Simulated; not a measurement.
Pr3+, configuration [Kr] 4d10 4f2 5s2 5p5 5f1 (not the ground configuration).

Method: scalar-relativistic Kohn-Sham, SCAN, spin-polarised, spherical densities, finite nucleus; open shells are filled with parallel spins first (spin-orbit coupling, left out, can overturn this in heavy ions); meta-GGA in the generalised Kohn-Sham scheme; Fermi nuclear charge, rms radius 4.8919 fm; computed with a radial shooting solver on a logarithmic mesh with Libxc functionals.

Energy parts (eV):
| part | energy |
|---|---|
| total | -251315.36 |
| kinetic | 266915.36 |
| electron-nucleus | -607606.74 |
| Hartree | 95242.56 |
| exchange-correlation | -5866.53 |

Orbitals (lengths in bohr, moments of r in powers of bohr; <r^-3> diverges for s and p1/2):
orbital  occ.  eigenvalue (eV)      <r>  <r^-3>      <r^4>
1s up       1        -41917.52  0.02410       -  1.648e-06
1s down     1        -41917.44  0.02410       -  1.648e-06
2s up       1        -6796.022   0.1030       -  0.0002697
2s down     1        -6795.968   0.1030       -  0.0002697
2p up       3        -6080.861  0.09055    8484  0.0001984
2p down     3        -6080.782  0.09055    8484  0.0001984
3s up       1        -1505.681   0.2718       -    0.01080
3s down     1        -1504.897   0.2717       -    0.01078
3p up       3        -1277.418   0.2702    1717    0.01133
3p down     3        -1276.594   0.2701    1719    0.01130
3d up       5        -957.5353   0.2476   234.0   0.009385
3d down     5        -956.8324   0.2475   234.2   0.009356
4s up       1        -333.8799   0.6214       -     0.2752
4s down     1        -331.7512   0.6215       -     0.2752
4p up       3        -258.7259   0.6576   369.5     0.3607
4p down     3        -256.5497   0.6575   369.2     0.3603
4d up       5        -151.0397   0.7232   41.85     0.5966
4d down     5        -148.6949   0.7226   41.87     0.5955
4f up       2         -37.4390   0.9832   5.077      3.447
5s up       1         -74.0702    1.447       -      7.867
5s down     1         -71.7982    1.461       -      8.205
5p up       3         -54.3424    1.633   59.87      13.13
5p down     2         -52.2552    1.646   58.26      13.55
5f up       1         -11.6608    4.337  0.2740      671.8

The highest occupied level is 5f up at -11.661 eV. The spin density at the nucleus is 1.928 e/bohr^3 (1s -0.246, 2s -0.113, 3s -3.774, 4s 1.633, 5s 4.427). The density falls to 0.001 e/bohr^3 at r = 4.53 bohr. Summed over all electrons, <r^2> = 54.81 bohr^2, which gives a Langevin (diamagnetic) susceptibility term of -43.4 x 10^-6 cm^3/mol. The electron density at the nucleus is 4.334e+05 e/bohr^3 (large components only). Spin moment in Bohr magnetons: 4.

Empty levels of this run are not shown, since the potential may be unsettled where no density lies.

Time and hardware: the run behind this took 0.27 s on one thread (processor not recorded).
